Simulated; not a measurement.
`F[SiH2]S[SiH2]F` → `F[SiH2][S]`• + `F[SiH2]`• at 700 K and 1 bar (homolysis of the S–Si bond).

Isolated molecules relaxed with PBE0-D4/def2-TZVP; ΔE leaves out vibrations. CBS: MP2 limit from def2 TZ/QZ plus the TZ coupled-cluster correction, frozen cores. This one scheme is used for every species. No spin–orbit coupling; open shells (•) take unrestricted orbitals. One conformer a species, not always the lowest.

| species | CCSD(T)/CBS energy (Eh) | H − E (kJ/mol) | S (J/(mol·K)) |
| --- | --- | --- | --- |
| `F[SiH2]S[SiH2]F` | -1178.10660 | 192.1 | 483.4 |
| `F[SiH2][S]`• | -787.88738 | 97.9 | 353.0 |
| `F[SiH2]`• | -390.06414 | 78.8 | 295.7 |

H − E and S are ideal-gas, rigid-rotor, harmonic terms from PBE0-D4/def2-TZVP, for one conformer and one mirror image of each species, with the whole ground term of open shells counted as degenerate. 1 Eh = 2625.50 kJ/mol, R = 8.31446 J/(mol·K).

Problem. By hand: ΔE, ΔH, ΔS and ΔG.

Solution. ΔE = (-787.88738) + (-390.06414) − (-1178.10660) = 0.15508 Eh = 407.2 kJ/mol. Δ(H − E) = 97.9 + 78.8 − 192.1 = -15.4, so ΔH = 391.8 kJ/mol. ΔS = 353.0 + 295.7 − 483.4 = 165.3 J/(mol·K). ΔG = 391.8 − 700 × (165.3)/1000 = 276.1 kJ/mol.

Problem. By hand: the equilibrium constant, and the temperature at which ΔG would vanish if ΔH and ΔS stayed fixed.

Solution. log₁₀ K = −ΔG/(RT ln 10) = -20.6. ΔG = 0 at ΔH/ΔS = 2370 K.

The number of gas molecules changes by +1, which sets the sign of ΔS. A doubt of 5 kJ/mol in ΔE shifts log₁₀ K by 0.4 here. Other conformers and mirror images would add mixing entropy, several J/(mol·K) or more a flexible species. Modes under 60 cm⁻¹, often nearly free rotors, make the harmonic entropy too high. These are equilibria of isolated gas molecules and say nothing of rates. Largest T1 diagnostic: 0.014 (customary marks: 0.02 for closed shells, 0.045 for open ones).

Wall times of runs on species here (4 to 9 atoms): PBE0-D4/def2-TZVP relaxation (3 runs), 10 to 28 s each; PBE0-D4/def2-TZVP vibrational analysis (3 runs), 20 s to 2 min each. They ran on 2 to 4 threads of Arm Neoverse V2 (where recorded). Some hosts were shared, so the times are rough. The program was a development build.
